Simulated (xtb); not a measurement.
xtb was given this input:
```
$ xtb mol.xyz --gfn 2 --opt vtight --json

# file mol.xyz
7

C      0.00620990     0.00025752     0.72846449
C     -0.00891908    -0.64842232    -0.61818431
C     -0.00916820     0.63341491    -0.60502776
H      0.83431297    -0.07725620     1.33118895
H     -0.98728512    -0.02438244     1.34789629
H      0.03450483    -1.60751688    -1.16715575
H      0.01518569     1.59059821    -1.14177409
```

Problem. Give the total energy at the end of the optimisation at the level GFN2-xTB run with xtb 6.7.1.

Solution. -8.3478 Eh

Problem. What is the computed HOMO-LUMO gap (GFN2-xTB)?

Solution. 4.88 eV

Problem. Predict the dipole moment from GFN2-xTB.

Solution. 0.48 D
